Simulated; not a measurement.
Reactions of orthosilicic acid (`O[Si](O)(O)O`).

Calculated with an electronic-structure code (gas phase, PBE0-D4/def2-TZVP geometries, no zero-point term in ΔE). CCSD(T)/CBS is the MP2 limit (def2-TZVPP, def2-QZVPP) plus CCSD(T) − MP2 in def2-TZVPP, frozen cores. This one scheme is used for every species, atoms too. Open shells (•) are unrestricted, without spin–orbit coupling. Elements past krypton have def2 core potentials. For Ti, Y outer-core shells are correlated without core-valence functions, so the limit isn't a true one: a few kJ/mol of doubt a bond, and 10 to 20 or more in all where bonds break to atoms. Scalar relativity is left out up to krypton. One conformer a species, not always the lowest.

(1) Order these by ΔE at CCSD(T)/CBS, lowest first. (Best estimate.)
A. `O[Si](O)(O)O` + H• → `[O][Si](O)(O)O`• + H₂
B. `O[Si](O)(O)O` + `[F][Y]([Cl])[Cl]` → `O[Si](O)(O)Cl` + `[OH][Y]([F])[Cl]`
C. `O[Si](O)(O)O` + `C[O][Ti]([O]C)([O]C)[O]C` → `C[O][Ti]([O]C)([O]C)[O][Si](O)(O)O` + CH₃OH
D. `O[Si](O)(O)O` + `CNC` → `CN(C)[Si](O)(O)O` + H₂O
E. `O[Si](O)(O)O` + `CCO` → `CCO[Si](O)(O)O` + H₂O
F. `O[Si](O)(O)O` + H–F → `O[Si](O)(O)F` + H₂O
G. `O[Si](O)(O)O` → H• + `[O][Si](O)(O)O`•

Largest T1 diagnostic: 0.021, for `C[O][Ti]([O]C)([O]C)[O]C`.

Results:

(1) F (-39.4 kJ/mol), C (-22.7 kJ/mol), E (-4.6 kJ/mol), D (+49.9 kJ/mol), B (+62.5 kJ/mol), A (+85.4 kJ/mol), G (+546.0 kJ/mol).

Wall times of runs on species here: PBE0-D4/def2-TZVP vibrational analysis (13 runs), 0.15 s to 4.1 min each. They ran on 2 to 4 threads of various AMD EPYC, Arm Neoverse and Intel Xeon processors (where recorded), plus one NVIDIA H100 GPU for one of the runs. Some shared hosts and GPUs; development build.
